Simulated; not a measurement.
Consider the ligand exchange at a Ge–C bond: `N#[C][GeH]([Cl])[Cl]` + HBr → `[Cl][GeH]([Cl])[Br]` + `C#N`.

Program: an electronic-structure code. Geometries: PBE0-D4/def2-TZVP. ΔE: electronic, gas phase. CCSD(T)/CBS adds triple-zeta CCSD(T) − MP2 to the extrapolated MP2 energy (def2 sets, frozen cores). This one scheme is used for every species. DFT in def2-TZVPP. B3LYP here is the variant with VWN-RPA as its local correlation; programs differ in this. HSE06 is defined as in plane-wave codes. For Br, Ge outer-core shells are correlated without core-valence functions, which leaves a few kJ/mol of doubt a bond. Scalar relativity is left out up to krypton.

`N#[C][GeH]([Cl])[Cl]`:

Cartesian coordinates in Å:
```
N 2.412 -0.702 0.366
C 1.320 -0.396 0.167
Ge -0.492 0.098 -0.205
Cl -0.646 2.190 0.118
Cl -1.716 -0.931 1.189
H -0.878 -0.259 -1.634
```

HBr:

```xyz
2

Br   -0.320   -0.526    0.353
H     0.320    0.526   -0.353
```

`[Cl][GeH]([Cl])[Br]`:

Cartesian coordinates in Å:
```
Cl -0.683 1.628 1.124
Ge -0.093 0.003 -0.118
Cl 1.843 0.429 -0.894
Br 0.021 -1.890 1.149
H -1.088 -0.170 -1.261
```

`C#N`:

```xyz
3

C     0.024   -0.007    0.005
N    -1.044    0.333   -0.230
H     1.020   -0.325    0.225
```

Question: Is it downhill or uphill in electronic energy at CCSD(T)/CBS, and by how much? (An estimate is asked.)

Answer: Computed: Downhill: ΔE = -70.7 kJ/mol.

Question: What do these levels give: B3LYP-D4, r2SCAN0-D4, BHLYP-D4, CAM-B3LYP-D4, B2PLYP, r2SCAN, HSE06, CAM-B3LYP, HF/def2-TZVPP, HF/def2-QZVPP, MP2/def2-QZVPP, CCSD/CBS(def2)? (Best estimate.)

Answer: the program gave: B3LYP-D4 -73.7, r2SCAN0-D4 -75.0, BHLYP-D4 -76.3, CAM-B3LYP-D4 -69.4, B2PLYP -69.8, r2SCAN -73.9, HSE06 -73.2, CAM-B3LYP -68.4, HF/def2-TZVPP -73.6, HF/def2-QZVPP -73.7, MP2/def2-QZVPP -71.0, CCSD/CBS(def2) -71.5 kJ/mol.

Largest T1 diagnostic among the species: 0.014.

Leaving LDA and LC-ωPBE aside and taking each functional with its dispersion term where it has one, the values spread over 6.9 kJ/mol, from BHLYP-D4 to CAM-B3LYP-D4. In def2-TZVPP, CCSD(T) changes the Hartree–Fock value by +10.3 kJ/mol (the triples alone add +0.8 kJ/mol) and MP2 changes it by +6.9 kJ/mol. At CCSD(T), def2-SVP lies +10.2 kJ/mol from the extrapolated value and def2-TZVPP +7.5 kJ/mol.

Wall-clock times of runs on species here (2 to 6 atoms): BHLYP-D4/def2-TZVPP single point (4 runs), 0.35 to 3.2 s each on 2 to 4 threads; PBE0-D4/def2-TZVPP single point (4 runs), 0.3 to 3.1 s each on 2 to 4 threads; B3LYP-D4/def2-TZVPP single point (4 runs), 0.35 to 4.4 s each on 2 to 4 threads; PBE0-D4/def2-TZVP relaxation (4 runs), 1.3 to 19 s each on 2 to 4 threads; MP2/def2-QZVPP single point (2 runs), 6 to 14 s each on 4 threads; PBE0-D4/def2-TZVP vibrational analysis (4 runs), 3.5 to 88 s each on 2 to 4 threads. They ran on AMD EPYC 7R13 or AMD EPYC 9R45 (where recorded). Some hosts were shared with other jobs. The program was a development build.
